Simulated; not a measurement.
Dispersion coefficients C6 (hartree bohr^6) between ground-configuration atoms and ions, from the Casimir-Polder integral (3/pi) of alpha_A(iw) alpha_B(iw). Calculated with a radial shooting solver on a logarithmic mesh with Libxc functionals: scalar-relativistic Kohn-Sham, PBE, spin-polarised, spherical densities, finite nucleus; open shells are filled with parallel spins first; Fermi nuclear charge, rms radius of each element as measured or else 0.836 A^(1/3) + 0.57 fm. Response by self-consistent Sternheimer equations with the Hartree and adiabatic LDA kernel, the relativistic mass of each level held fixed and spin-orbit coupling left out. For heavy and open-shell atoms this level of theory can miss by tens of per cent.

\begin{tabular}{lrrrrrrr}
C6 & Fe & Fe+ & Fe2+ & Fe3+ & Fe4+ & Fe5+ & Fe6+ \\ \hline
Fe & 519.9 &  &  &  &  &  &  \\
Fe+ & 247.1 & 120.6 &  &  &  &  &  \\
Fe2+ & 62.58 & 33.37 & 11.99 &  &  &  &  \\
Fe3+ & 33.93 & 18.77 & 7.451 & 4.815 &  &  &  \\
Fe4+ & 22.34 & 12.61 & 5.281 & 3.489 & 2.561 &  &  \\
Fe5+ & 16.35 & 9.334 & 4.027 & 2.695 & 1.995 & 1.561 &  \\
Fe6+ & 12.93 & 7.422 & 3.249 & 2.188 & 1.626 & 1.276 & 1.044 \\
\end{tabular}

Static polarisabilities (bohr^3): Fe ([Ar] 3d6 4s2) 58.82, Fe+ ([Ar] 3d6 4s1) 24.23, Fe2+ ([Ar] 3d6) 4.128, Fe3+ ([Ar] 3d5) 1.964, Fe4+ ([Ar] 3d4) 1.217, Fe5+ ([Ar] 3d3) 0.8635, Fe6+ ([Ar] 3d2) 0.6733. The combination rule 2 Ca Cb / ((alpha_b/alpha_a) Ca + (alpha_a/alpha_b) Cb) gives 247.4 for Fe+-Fe, against 247.1 from the integral.

Run times: 7 timed runs behind this took 1.1 to 6.5 s of wall time each (median 1.1 s), on one thread (processor not recorded).
